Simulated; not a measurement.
Species: the fermium ion Fm51+. Configuration: [Kr] 4d10 4f3.

Method: Dirac Kohn-Sham, exchange-only PBE, spin-unpolarised, spherical densities, finite nucleus; open shells fill j = l - 1/2 first; Fermi nuclear charge, rms radius 5.89 fm (estimated from 0.836 A^(1/3) + 0.57 fm); computed with a radial shooting solver on a logarithmic mesh with Libxc functionals.

Energy parts (hartree):
total: -33107.2414
kinetic: 43077.7986
electron-nucleus: -82995.1446
Hartree: 7264.6862
exchange: -454.5816

Orbitals (lengths in bohr, moments of r in powers of bohr):
| orbital | occ. | eigenvalue (hartree) | <1/r> |
|---|---|---|---|
| 1s1/2 | 2 | -5313.871 | 143.4 |
| 2s1/2 | 2 | -1097.969 | 37.03 |
| 2p1/2 | 2 | -1066.423 | 37.10 |
| 2p3/2 | 4 | -851.5049 | 25.12 |
| 3s1/2 | 2 | -349.6506 | 13.41 |
| 3p1/2 | 2 | -335.0752 | 13.33 |
| 3p3/2 | 4 | -283.7960 | 10.16 |
| 3d3/2 | 4 | -261.1155 | 10.04 |
| 3d5/2 | 6 | -251.2316 | 9.467 |
| 4s1/2 | 2 | -150.4970 | 6.084 |
| 4p1/2 | 2 | -143.7908 | 5.999 |
| 4p3/2 | 4 | -127.8752 | 4.912 |
| 4d3/2 | 4 | -117.5109 | 4.777 |
| 4d5/2 | 6 | -114.4834 | 4.575 |
| 4f5/2 | 3 | -101.8519 | 4.387 |
| 4f7/2 | 0 | -100.9132 | 4.312 |
| 5s1/2 | 0 | -82.53768 | 3.297 |
| 5p1/2 | 0 | -79.34271 | 3.241 |
| 5p3/2 | 0 | -72.93459 | 2.800 |

The highest occupied level is 4f5/2 at -2771.5 eV. The electron density at the nucleus is 1.215e+07 e/bohr^3. The density falls to 0.001 e/bohr^3 at r = 0.84 bohr. For comparison, the ionisation energy in NIST's Atomic Spectra Database is 2760 eV (theoretical). In exact Kohn-Sham theory the highest level is minus the ionisation energy, but local and semilocal functionals leave it too shallow, through self-interaction and a potential that decays too fast; potentials with the right tail come closer. Summed over all electrons, <r^2> = 2.249 bohr^2, which gives a Langevin (diamagnetic) susceptibility term of -1.78 x 10^-6 cm^3/mol.

Beside tabulated values, note that spin-unpolarised runs miss the spin-polarisation part of the exchange energy of open shells.

The run behind this took 0.12 s (wall time) on one thread (processor not recorded).
